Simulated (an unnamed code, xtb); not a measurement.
System: sum formula AlBrCl2, net charge 0, singlet state. SMILES: [Cl][Al]([Cl])[Br]

Atoms: Cl1, Al2, Cl3, Br4. Bonds: Cl1-Al2, Al2-Cl3, Al2-Br4.

Optimised bond lengths (Å) and angles (degrees) at several levels: GFN1-xTB with xtb; HF/def2-TZVP with the unnamed code; PBE/def2-TZVP with the unnamed code; B3LYP-D3(BJ)/def2-TZVP with the unnamed code; PBE0/def2-TZVP with the unnamed code.

| coordinate | GFN1-xTB | HF/def2-TZVP | PBE/def2-TZVP | B3LYP-D3(BJ)/def2-TZVP | PBE0/def2-TZVP |
|---|---|---|---|---|---|
| Cl1-Al2 | 2.058 | [?] | 2.087 | 2.078 | 2.071 |
| Al2-Cl3 | 2.058 | [?] | 2.087 | 2.078 | 2.071 |
| Al2-Br4 | 2.278 | [?] | 2.243 | 2.234 | 2.227 |
| Cl1-Al2-Cl3 | 119.9 | 119.7 | 119.6 | 119.7 | 119.7 |
| Cl1-Al2-Br4 | 120.1 | 120.2 | 120.2 | 120.2 | 120.2 |

Problem. Some entries are withheld; supply them.

Solution. 
- Cl1-Al2, HF/def2-TZVP: 2.072
- Al2-Cl3, HF/def2-TZVP: 2.072
- Al2-Br4, HF/def2-TZVP: 2.233
